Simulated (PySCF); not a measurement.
Cost against size for one kind of job: PySCF 2.14.0, density-fitted response routines, GIAO PBE0/pcSseg-1 NMR shielding, non-relativistic, gas phase; work: shieldings, ring-centre shieldings, charges and field gradients. Hardware: one thread of an Arm Neoverse N1, shared host. The host was shared with other jobs, so the times are rough. Peak memory is the resident size of the whole Python process, interpreter and libraries included.

```
                     species (SMILES)  atoms  electrons  basis functions  SCF cycles  wall time  peak memory
                     C=C1CO[SiH2]C1=C     15         60              166          13       38 s     0.75 GiB
                  OB(O)C1=COC[C@@H]1F     15         68              183          14          ?            ?
                 COC[C@@H]1CO[SiH2]S1     18         80              200          14       70 s     0.83 GiB
          C[C@@H]1[C@@H](C)CC[C@@H]1F     21         64              201          13       70 s     0.90 GiB
        c1csc([C@H]2C[O][GeH2][O]2)c1     18        108              241          12          ?            ?
C#C[C@@H]1C[CH2][Ge@@H]([C](=O)O)[S]1     18        108              241          13          ?            ?
```

Question: Estimate the withheld figures.

Answer: `OB(O)C1=COC[C@@H]1F`: 50 s, 0.82 GiB; `c1csc([C@H]2C[O][GeH2][O]2)c1`: 1.8 min, 1.1 GiB; `C#C[C@@H]1C[CH2][Ge@@H]([C](=O)O)[S]1`: 1.9 min, 1.1 GiB.
